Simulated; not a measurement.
The numbers below are computed, except where a source is named.
The berkelium ion Bk+, configuration [Rn] 5f8.25 7s1 7p0.75 (fractional occupations, a model configuration).

Code: a radial shooting solver on a logarithmic mesh with Libxc functionals. Model: scalar-relativistic Kohn-Sham, BLYP, spin-unpolarised, spherical densities, finite nucleus; Fermi nuclear charge, rms radius 5.82 fm (estimated from 0.836 A^(1/3) + 0.57 fm).

Energy parts (hartree):
| part | energy |
|---|---|
| total | -32049.0245 |
| kinetic | 38543.4157 |
| electron-nucleus | -81870.2420 |
| Hartree | 11798.4450 |
| exchange-correlation | -520.6433 |

Orbitals (lengths in bohr, moments of r in powers of bohr; r(90%) holds 90 % of the orbital's charge):
orbital  occ.  eigenvalue (hartree)  r(90%)
1s          2             -4853.881  0.0235
2s          2             -926.8763  0.0828
2p          6             -755.3956  0.0819
3s          2             -238.2914   0.201
3p          6             -191.2657   0.212
3d         10             -153.6441   0.200
4s          2             -62.86379   0.420
4p          6             -47.53088   0.460
4d         10             -33.21686   0.487
4f         14             -18.46621   0.495
5s          2             -14.59538   0.847
5p          6              -9.72627   0.965
5d         10              -4.90725    1.14
5f       8.25              -0.55107    1.91
6s          2              -2.40836    1.87
6p          6              -1.25983    2.39
7s          1              -0.40388    4.94
7p       0.75              -0.22792    6.76

The highest occupied level is 7p at -6.202 eV. The electron density at the nucleus is 1.055e+07 e/bohr^3 (large components only). Summed over all electrons, <r^2> = 83.33 bohr^2, which gives a Langevin (diamagnetic) susceptibility term of -66 x 10^-6 cm^3/mol. The density falls to 0.001 e/bohr^3 at r = 4.93 bohr.

The run behind this needed 0.21 s of wall time on one thread (processor not recorded).
